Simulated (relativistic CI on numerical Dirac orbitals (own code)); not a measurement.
Calculated at this level of theory: Dirac-Coulomb-Breit CI, separate exchange-only KLI orbitals for each configuration, model QED, unscaled Slater integrals (own radial code, finite nucleus).

Configurations in the expansion (outside the closed core [Ne]): 3s2.3p6.3d7, 3s2.3p5.3d8, 3s2.3p4.3d9, 3s.3p6.3d8, 3p6.3d9, 3s.3p5.3d9, 3s2.3p6.3d6.4s, 3s2.3p6.3d6.4p, 3s2.3p4.3d8.4s, 3s2.3p6.3d6.4d, 3s2.3p5.3d7.4s, 3s2.3p6.3d6.4f, 3s2.3p4.3d8.4p, 3s2.3p6.3d5.4s2, 3s2.3p4.3d8.4d, 3s2.3p5.3d7.4p, 3s.3p5.3d8.4s, 3s2.3p6.3d5.4s.4p, 3s2.3p5.3d7.4d, 3s.3p5.3d8.4p, 3s2.3p6.3d5.4s.4d, 3s2.3p6.3d6.5s, 3s2.3p5.3d7.4f, 3s.3p6.3d7.4s, 3s2.3p5.3d6.4s2, 3s2.3p6.3d6.5p, 3s.3p5.3d8.4d, 3s2.3p6.3d6.5d, 3p6.3d8.4s, 3s2.3p6.3d6.5f, 3s.3p6.3d7.4p, 3p6.3d8.4p, 3s.3p6.3d6.4s2, 3s2.3p5.3d7.5s. Levels of other configurations are missing.

At this charge energies of transitions that change n are usually good to better than 1 %, and those within a shell (Δn = 0) to a few per cent.

Outline of the computed level scheme of Lr LXXIX. Lowest level of each configuration: 3s2.3p6.3d7 4F_9/2 at 0.00 eV; 3s2.3p5.3d8 4G°_11/2 at 864.47 eV.

Some strong electric-dipole decays among the lowest 45 levels: 3s2.3p5.3d8 2F°_7/2 → 3s2.3p6.3d7 4F_9/2 (8.5e+12 s⁻¹); 3s2.3p5.3d8 4S°_3/2 → 3s2.3p6.3d7 4P_5/2 (6.9e+12 s⁻¹); 3s2.3p5.3d8 2G°_7/2 → 3s2.3p6.3d7 4F_9/2 (6.8e+12 s⁻¹); 3s2.3p5.3d8 2G°_9/2 → 3s2.3p6.3d7 2H_11/2 (6.8e+12 s⁻¹); 3s2.3p5.3d8 2P°_3/2 → 3s2.3p6.3d7 2D_5/2 (6.3e+12 s⁻¹); 3s2.3p5.3d8 2P°_1/2 → 3s2.3p6.3d7 2P_3/2 (5.4e+12 s⁻¹); 3s2.3p5.3d8 2G°_7/2 → 3s2.3p6.3d7 2H_9/2 (4.6e+12 s⁻¹); 3s2.3p5.3d8 2D°_5/2 → 3s2.3p6.3d7 2D_5/2 (4.4e+12 s⁻¹).

LS names give the leading component of a level, which can be under half, so a name can repeat, a term be missing and a line seem to break the LS rules.

Time and hardware: the run behind this took 9.8 s (wall time) on one thread (processor not recorded).
